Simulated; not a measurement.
`[SiH3][CH2][SnH2][Cl]` + `B[CH2][GeH2][Cl]` → `B[CH2][SnH2][Cl]` + `[SiH3][CH2][GeH2][Cl]`  (redistribution)

Computed with an electronic-structure code on PBE0-D4/def2-TZVP structures; ΔE is electronic, products minus reactants. CBS: MP2 limit from def2 TZ/QZ plus the TZ coupled-cluster correction, frozen cores. Elements past krypton have def2 core potentials. For Ge, Sn outer-core shells are correlated without core-valence functions, which leaves a few kJ/mol of doubt a bond. Scalar relativity is left out up to krypton. One conformer a species, not always the lowest.

```
        level  ΔE (kcal/mol)
HF/def2-TZVPP           -0.8
HF/def2-QZVPP           -0.8
```

(1) What does CCSD(T)/CBS give? (Estimate.)

Largest T1 diagnostic among the species: 0.012.

Answers

(1) Computed: -2.6 kcal/mol. The listed levels differ from it by 1.8, 1.8 kcal/mol.

In def2-TZVPP, CCSD(T) changes the Hartree–Fock value by −1.6 kcal/mol (the triples alone add −0.3 kcal/mol) and MP2 changes it by −1.8 kcal/mol.

CCSD(T)/CBS has its own doubt, a few kJ/mol and more with outer-core shells, so smaller differences from it don't rank the levels.

Wall times of runs on species here (10 to 11 atoms): PBE0-D4/def2-TZVPP single point (4 runs), 3.1 to 4.2 s each; PBE0-D4/def2-TZVP vibrational analysis, 11 min. They ran on 4 threads of Arm Neoverse V1 (where recorded). Some hosts were shared, so the times are rough. The program was a development build.
